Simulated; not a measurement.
AlH6OPSi. The species carries charge 0 and has multiplicity 1. The bonds changed during the relaxation, so this is another structure than the one it started from.

Cartesian coordinates in Å:
```
Al 0.2989 -0.2180 2.3522
O -0.4596 0.7326 1.0678
P 0.6597 0.3094 -0.0435
Si -0.5100 -0.2162 -1.9018
H -0.2704 -1.6702 2.5990
H 1.3015 0.5407 3.3081
H 1.2081 1.5419 -0.4934
H -1.4806 0.8575 -2.2347
H 0.4761 -0.3855 -3.0012
H -1.2237 -1.4922 -1.6525
```

(1) List the harmonic frequencies (cm⁻¹, unscaled) at PBE0-D4/def2-TZVP. (Best estimate.)

(2) Is this a minimum?

(3) Give the ideal-gas thermochemistry at 298.15 K and 1 bar (rigid rotor, harmonic oscillator; point group C1, symmetry number 1).

(4) Rotational constants (cm⁻¹)?

Answers

(1) Computed: 74, 107, 136, 192, 235, 433, 480, 529, 553, 585, 692, 761, 770, 847, 882, 923, 930, 947, 1945, 1954, 2222, 2238, 2250, 2373.

(2) Yes, all 24 modes are real.

(3) Zero-point energy 137.9 kJ/mol; H(298) − E = 160.7 kJ/mol; entropy 359.3 J/(mol·K), of which translation 167.3, rotation 112.9, vibration 79.1; G(298) − E = 53.6 kJ/mol. Modes under 100 cm⁻¹ are hindered rotations or soft bends, so the harmonic entropy is rough.

(4) 0.3477, 0.05185, 0.05039.

Wall times of runs on this molecule (10 atoms): PBE0-D4/def2-TZVP relaxation, 64 s; PBE0-D4/def2-TZVP vibrational analysis, 3.5 min. They ran on 2 threads of Arm Neoverse V1. The hosts were shared, and the program was a development build.
